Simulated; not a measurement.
The numbers below are computed, except where a source is named.
Species: Th XXXIX. Configuration: [Kr] 4d10 4f6.

Code: a radial shooting solver on a logarithmic mesh with Libxc functionals. Model: scalar-relativistic Kohn-Sham, PBEsol, spin-polarised, spherical densities, finite nucleus; open shells are filled with parallel spins first (spin-orbit coupling, left out, can overturn this in heavy ions); Fermi nuclear charge, rms radius 5.7848 fm.

Energy parts (hartree):
part                       energy
total                 -25614.0081
kinetic                29943.4859
electron-nucleus      -61774.6620
Hartree                 6605.7579
exchange-correlation    -388.5899

Orbitals (lengths in bohr, moments of r in powers of bohr; <r^-3> diverges for s and p1/2):
| orbital | occ. | eigenvalue (hartree) | <1/r> | <r^-3> |
|---|---|---|---|---|
| 1s up | 1 | -4091.473 | 117.9 | - |
| 1s down | 1 | -4091.474 | 117.9 | - |
| 2s up | 1 | -802.2897 | 27.78 | - |
| 2s down | 1 | -802.2741 | 27.78 | - |
| 2p up | 3 | -680.6859 | 23.49 | 43280 |
| 2p down | 3 | -680.6723 | 23.49 | 43280 |
| 3s up | 1 | -240.5243 | 10.29 | - |
| 3s down | 1 | -240.1897 | 10.30 | - |
| 3p up | 3 | -206.4774 | 9.081 | 10490 |
| 3p down | 3 | -206.1270 | 9.093 | 10520 |
| 3d up | 5 | -176.0099 | 8.444 | 1189 |
| 3d down | 5 | -175.7379 | 8.455 | 1193 |
| 4s up | 1 | -96.07084 | 4.682 | - |
| 4s down | 1 | -95.60425 | 4.671 | - |
| 4p up | 3 | -84.31117 | 4.198 | 3070 |
| 4p down | 3 | -83.87667 | 4.188 | 3051 |
| 4d up | 5 | -72.47493 | 3.867 | 331.4 |
| 4d down | 5 | -72.04220 | 3.855 | 328.8 |
| 4f up | 6 | -60.58713 | 3.596 | 79.21 |
| 4f down | 0 | -60.08033 | 3.587 | 78.84 |

The highest occupied level is 4f up at -1648.7 eV. For comparison, the ionisation energy in NIST's Atomic Spectra Database is 1680 eV (theoretical). In exact Kohn-Sham theory the highest level is minus the ionisation energy, but local and semilocal functionals leave it too shallow, through self-interaction and a potential that decays too fast; potentials with the right tail come closer. The electron density at the nucleus is 5.712e+06 e/bohr^3 (large components only).

Cost: the run behind this took 0.19 s (wall time) on one thread (processor not recorded).
